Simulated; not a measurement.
Consider the ligand exchange at the Si–N bond: `C=C[SiH](F)N[SiH2]F` + `BO` → `BO[SiH](F)C=C` + `N[SiH2]F`.

Isolated molecules relaxed with PBE0-D4/def2-TZVP; ΔE leaves out vibrations. CCSD(T)/CBS is the MP2 limit (def2-TZVPP, def2-QZVPP) plus CCSD(T) − MP2 in def2-TZVPP, frozen cores. This one scheme is used for every species. Each species was taken in one conformer, which may not be the lowest.

`C=C[SiH](F)N[SiH2]F`:

Cartesian coordinates in Å:
```
C 1.744 -0.566 -1.614
C 0.779 0.266 -1.232
Si 0.700 0.985 0.465
F 1.933 0.381 1.290
N -0.799 0.584 1.200
Si -1.840 -0.731 0.854
F -2.860 -0.378 -0.329
H 1.783 -0.985 -2.615
H 2.538 -0.864 -0.935
H 0.006 0.532 -1.952
H 0.858 2.457 0.517
H -1.127 1.227 1.908
H -1.048 -1.889 0.394
H -2.666 -1.018 2.049
```

`BO`:

```xyz
5

B     0.165    0.150   -0.357
O    -0.757    0.021    0.617
H    -0.088    0.913   -1.243
H     1.187   -0.481   -0.320
H    -0.506   -0.603    1.303
```

`BO[SiH](F)C=C`:

Z-matrix (Å, degrees):
```
Si
O 1 1.645
C 1 1.837 2 109.9
F 1 1.592 2 105.7 3 119.2
H 1 1.480 2 110.8 3 -123.6
B 2 1.349 1 133.1 3 129.4
C 3 1.331 1 120.6 2 -124.9
H 3 1.088 1 120.5 2 54.7
H 6 1.203 2 120.0 1 -0.8
H 6 1.198 2 118.1 1 179.5
H 7 1.087 3 121.7 1 -0.3
H 7 1.086 3 122.4 1 179.7
```

`N[SiH2]F`:

```xyz
7

N    -0.245   -0.911   -0.455
Si    0.215    0.590    0.184
F    -0.360    0.898    1.650
H     0.190   -1.770   -0.163
H    -1.162   -1.068   -0.840
H    -0.324    1.653   -0.692
H     1.688    0.608    0.317
```

| species | CCSD(T)/CBS(def2) energy (Eh) |
| --- | --- |
| `C=C[SiH](F)N[SiH2]F` | -912.94995 |
| `BO` | -101.80414 |
| `BO[SiH](F)C=C` | -568.68765 |
| `N[SiH2]F` | -446.07709 |

Task: Work out ΔE.

Result: ΔE = (-568.68765) + (-446.07709) − (-912.94995) − (-101.80414) = -0.01065 Eh = -28.0 kJ/mol.

Largest T1 diagnostic among the species: 0.014.

The D4 term adds +8.1 kJ/mol with B3LYP and +4.8 kJ/mol with PBE0; it sums over pairs of atoms, weighted by their polarisabilities, and B3LYP, whose exchange is more repulsive, gets the larger term. In def2-TZVPP, CCSD(T) changes the Hartree–Fock value by +17.3 kJ/mol (the triples alone add +2.7 kJ/mol) and MP2 changes it by +17.6 kJ/mol.

B3LYP here is the variant with VWN-RPA as its local correlation; programs differ in this.

Wall times of runs on species here (5 to 14 atoms): PBE0-D4/def2-TZVPP single point (4 runs), 0.65 to 4.3 s each on 2 to 4 threads, plus one NVIDIA H100 GPU for one of the runs; CCSD(T)/def2-TZVPP single point (4 runs), 2.5 s to 4.6 min each on 2 to 4 threads, plus one NVIDIA H100 GPU for one of the runs; PBE0-D4/def2-TZVP vibrational analysis (2 runs), 13 to 43 s each on 2 threads; CCSD(T)/def2-QZVPP single point, 37 s on 2 threads. They ran on AMD EPYC 7R13 or Arm Neoverse V1 (where recorded). Some hosts and some GPUs were shared with other jobs. The program was a development build.
